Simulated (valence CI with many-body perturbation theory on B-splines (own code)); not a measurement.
## Cm91+: calculated level list

Calculated by configuration interaction combined with many-body perturbation theory (CI+MBPT): three valence electrons over a frozen Dirac-Fock core [He], radial functions for each j: 11 s, 11 p, 10 d, 8 f, 5 g, 2 h, with the one-electron correlation potential Σ1, the two-electron term Σ2, the three-electron term Σ3, Breit, model QED; selected CI, second order for the rest, scaled by the run's own slope (own B-spline code, finite nucleus).

The last digits are not significant, and no measured levels were compared; by estimate large intervals hold to a few tenths of a per cent, small ones and those within an open d or f shell to about a per cent.

Levels 181 to 201 of 201, with energies above the lowest level, (2s^2 2p1/2) J=1/2. "Leading %" is the weight of the configuration and term that name the level; weights of strongly mixed levels are sums over their largest components and can fall short. In the jj column 3d3/2^4 stands for four electrons in 3d with j = 3/2. Lifetimes count E1, E2, E3, M1 and M2 decay at the calculated energies, and are blank where another channel may lead or the interval is too uncertain; long ones can be off by a factor of two.

| No. | Configuration | Term | J | E (eV) | Leading % | Lifetime | Leading jj | Second component |
| --- | --- | --- | --- | --- | --- | --- | --- | --- |
| 181 | 2s 2p 5f | 2F | 7/2 | 30873 | 31 | 1.85 fs | 2s 2p1/2 5f7/2 (100 %) | 30 % 2s 2p 5f 4D |
| 182 | 2s 2p 5g | 2H° | 9/2 | 30873 | 42 | 3.14 fs | 2s 2p1/2 5g7/2 (100 %) | 30 % 2s 2p 5g 4H° |
| 183 | 2s 2p 5g | 4H° | 7/2 | 30873 | 32 | 3.13 fs | 2s 2p1/2 5g7/2 (100 %) | 31 % 2s 2p 5g 2G° |
| 184 | 2s 2p 5g | 2F° | 5/2 | 30873 | 43 | 3.12 fs | 2s 2p1/2 5g7/2 (100 %) | 43 % 2s 2p 5g 4G° |
| 185 | 2s 2p 5f | 2D | 5/2 | 30873 | 41 | 1.85 fs | 2s 2p1/2 5f7/2 (100 %) | 27 % 2s 2p 5f 2F |
| 186 | 2s 2p 5g | 2H° | 11/2 | 30894 | 43 | 3.21 fs | 2s 2p1/2 5g9/2 (100 %) | 30 % 2s 2p 5g 4H° |
| 187 | 2s 2p 5g | 4F° | 9/2 | 30894 | 32 | 3.21 fs | 2s 2p1/2 5g9/2 (100 %) | 31 % 2s 2p 5g 2G° |
| 188 | 2s 2p 5g | 2F° | 7/2 | 30894 | 42 | 3.20 fs | 2s 2p1/2 5g9/2 (100 %) | 26 % 2s 2p 5g 2G° |
| 189 | 2p2 3s | 4P | 5/2 | 31059 | 66 | 1.46 fs | 2p3/2^2 3s (100 %) | 34 % 2p2 3s 2D |
| 190 | 2p2 3s | 2P | 3/2 | 31076 | 55 | 667 as | 2p3/2^2 3s (100 %) | 34 % 2p2 3s 2D |
| 191 | 2p2 3s | 2S | 1/2 | 31163 | 67 | 974 as | 2p3/2^2 3s (100 %) | 22 % 2p2 3s 4P |
| 192 | 2p2 5p | 2P° | 3/2 | 31185 | 37 | 2.28 fs | 2p1/2^2 5p3/2 (99 %) | 18 % 2p2 5p 4D° |
| 193 | 2p2 3p | 2D° | 5/2 | 31188 | 38 | 365 as | 2p3/2^2 3p1/2 (100 %) | 26 % 2p2 3p 2F° |
| 194 | 2p2 3p | 4P° | 3/2 | 31189 | 29 | 364 as | 2p3/2^2 3p1/2 (100 %) | 19 % 2p2 3p 4S° |
| 195 | 2p2 5d | 2D | 3/2 | 31195 | 44 | 2.18 fs | 2p1/2^2 5d3/2 (99 %) | 31 % 2p2 5d 4F |
| 196 | 2p2 5d | 2D | 5/2 | 31276 | 38 | 935 as | 2p1/2^2 5d5/2 (99 %) | 17 % 2p2 5d 4D |
| 197 | 2p2 5f | 2F° | 5/2 | 31280 | 43 | 1.81 fs | 2p1/2^2 5f5/2 (99 %) | 28 % 2p2 5f 4G° |
| 198 | 2p2 3p | 2P° | 1/2 | 31286 | 75 | 363 as | 2p3/2^2 3p1/2 (100 %) | 18 % 2p2 3p 4D° |
| 199 | 2p2 5f | 2F° | 7/2 | 31316 | 38 | 1.86 fs | 2p1/2^2 5f7/2 (99 %) | 17 % 2p2 5f 2G° |
| 200 | 2p2 5g | 2G | 7/2 | 31317 | 42 | 3.13 fs | 2p1/2^2 5g7/2 (99 %) | 27 % 2p2 5g 4H |
| 201 | 2p2 5g | 2G | 9/2 | 31338 | 39 | 3.21 fs | 2p1/2^2 5g9/2 (99 %) | 17 % 2p2 5g 4F |

Run time: the run behind this took 73 s on one thread of Arm Neoverse V2. The host was shared with other jobs, which can slow a run.
